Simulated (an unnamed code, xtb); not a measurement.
Molecule: SnS (charge 0, singlet). SMILES: [S]=[Sn]

Atoms: Sn1, S2. Bonds: Sn1-S2.

Optimised bond lengths (Å) and angles (degrees) at several levels: GFN1-xTB with xtb; GFN2-xTB with xtb; PBE/def2-TZVP with the unnamed code; r2SCAN/def2-TZVP with the unnamed code; PBE0/def2-TZVP with the unnamed code; wB97X-V/def2-TZVP with the unnamed code; MP2/def2-TZVP with the unnamed code.

```csv
coordinate,GFN1-xTB,GFN2-xTB,PBE/def2-TZVP,r2SCAN/def2-TZVP,PBE0/def2-TZVP,wB97X-V/def2-TZVP,MP2/def2-TZVP
Sn1-S2,2.232,2.232,(withheld),2.212,2.204,2.184,2.229
```

**Question.** Complete the blanks.

**Answer.** 
- Sn1-S2, PBE/def2-TZVP: 2.232
